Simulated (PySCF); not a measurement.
Species: HfCpH3, C₅H₈Hf (singlet state).
Geometry (PBE0-D3(BJ)/def2-SVP, Å), atoms numbered from 1 in this order:
```xyz
14
C5H8Hf angstrom
Hf    -0.0319   -0.0010   -1.4284
C     -1.1828   -0.0857    0.7797
C     -0.4352    1.1172    0.7680
C      0.9376    0.7674    0.7272
C      1.0354   -0.6451    0.7222
C     -0.2788   -1.1750    0.7569
H     -2.2702   -0.1623    0.7792
H     -0.8420    2.1265    0.7813
H      1.7759    1.4624    0.6858
H      1.9602   -1.2194    0.6831
H     -0.5489   -2.2297    0.7580
H      1.7234   -0.0160   -2.0533
H     -0.9199    1.5503   -1.9480
H     -0.9421   -1.5333   -1.9684
```

The closed-shell ground state was solved at several levels (PySCF, density fitting, gas phase). Atoms past krypton carry effective core potentials; spin–orbit coupling is left out.

| level | basis functions | total energy (Eh) | HOMO (eV) | LUMO (eV) | gap (eV) | dipole (D) |
| --- | --- | --- | --- | --- | --- | --- |
| PBE0/pcSseg-1 (def2-TZVP on Hf) | 165 | -243.0571 | -7.70 | -1.51 | 6.19 | 1.74 |
| wB97X-D/pcSseg-1 (def2-TZVP on Hf) | 165 | -243.2720 | -9.65 | 0.16 | 9.81 | 1.81 |

(1) Estimate the row for PBE0/def2-SVPD, a basis of 199 functions; the other rows only guide the guess.

(2) Over all these levels, which gives the widest orbital gap and which the narrowest?

(3) How far do the dipole and the HOMO energy spread over the levels?

## Answers

(1) Total energy -242.9392 Eh, HOMO -7.65 eV, LUMO -1.55 eV, gap 6.10 eV, dipole 1.85 D.

(2) wB97X-D/pcSseg-1 (def2-TZVP on Hf) (range-separated hybrid) has the widest, 9.81 eV, and PBE0/def2-SVPD (global hybrid, 25 % exact exchange) the narrowest, 6.10 eV. Functional and basis both differ between the two, so the spread mixes both effects.

(3) The dipole runs from 1.74 to 1.85 D (mean 1.80 D) and the HOMO from -9.65 to -7.65 eV.

wB97X-D is run here without its empirical dispersion term; that term would change no orbital, density or response property at a fixed geometry.

Wall times with 14 atoms in the input: wB97X-D/pcSseg-1 Hf:def2-TZVP NMR shielding, 37 s; PBE0/pcSseg-1 Hf:def2-TZVP NMR shielding, 38 s; TDDFT PBE0/def2-SVPD, 5 min. They ran on one thread of Arm Neoverse V1. The times give a sense of scale, and aren't a controlled comparison. The hosts were shared with other jobs, which can slow a run.
